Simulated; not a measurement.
All-electron atom: Fr54+ in [Ar] 3d10 4s2 4p3. All-electron calculation, scalar-relativistic Kohn-Sham, LB94 model potential, spin-polarised, spherical densities, finite nucleus; open shells are filled with parallel spins first (spin-orbit coupling, left out, can overturn this in heavy ions); Fermi nuclear charge, rms radius 5.6951 fm. Program: a radial shooting solver on a logarithmic mesh with Libxc functionals.

Unscreened Slater integrals over Kohn-Sham orbitals (hartree). They are taken over the spin-up orbitals. Empty in this configuration: 4d.

\begin{tabular}{lr}
integral & value \\ \hline
F0(4p,4p) & 2.7546 \\
F2(4p,4p) & 1.4261 \\
F0(4p,4s) & 2.8015 \\
G1(4p,4s) & 1.8786 \\
F0(4p,3d) & 3.4812 \\
F2(4p,3d) & 1.0253 \\
G1(4p,3d) & 0.33099 \\
G3(4p,3d) & 0.33731 \\
F0(4p,3p) & 3.4210 \\
F2(4p,3p) & 1.0939 \\
G0(4p,3p) & 0.29861 \\
G2(4p,3p) & 0.35835 \\
F0(4p,4d) & 2.7714 \\
F2(4p,4d) & 1.4091 \\
G1(4p,4d) & 1.7343 \\
G3(4p,4d) & 1.1174 \\
F0(4s,4s) & 2.8535 \\
F0(4s,3d) & 3.5660 \\
G2(4s,3d) & 0.34900 \\
F0(4s,3p) & 3.5029 \\
G1(4s,3p) & 0.36235 \\
F0(4s,4d) & 2.8212 \\
G2(4s,4d) & 1.3949 \\
F0(3d,3d) & 6.2655 \\
F2(3d,3d) & 3.2130 \\
F4(3d,3d) & 2.0721 \\
F0(3d,3p) & 5.8569 \\
F2(3d,3p) & 2.8171 \\
G1(3d,3p) & 3.0613 \\
G3(3d,3p) & 2.0309 \\
F0(3d,4d) & 3.5649 \\
F2(3d,4d) & 1.0977 \\
F4(3d,4d) & 0.56023 \\
G0(3d,4d) & 0.34588 \\
G2(3d,4d) & 0.44917 \\
G4(3d,4d) & 0.35669 \\
F0(3p,3p) & 5.6220 \\
F2(3p,3p) & 2.8094 \\
F0(3p,4d) & 3.4711 \\
F2(3p,4d) & 1.0985 \\
G1(3p,4d) & 0.26914 \\
G3(3p,4d) & 0.28537 \\
F0(4d,4d) & 2.7988 \\
F2(4d,4d) & 1.4182 \\
F4(4d,4d) & 0.96854 \\
\end{tabular}

Derived for the open shells (J is the average intra-shell exchange parameter used in DFT+U). 4p: J = F2/5 = 0.2852 hartree.

The calculation behind this needed 0.23 s (wall time) on one thread (processor not recorded).
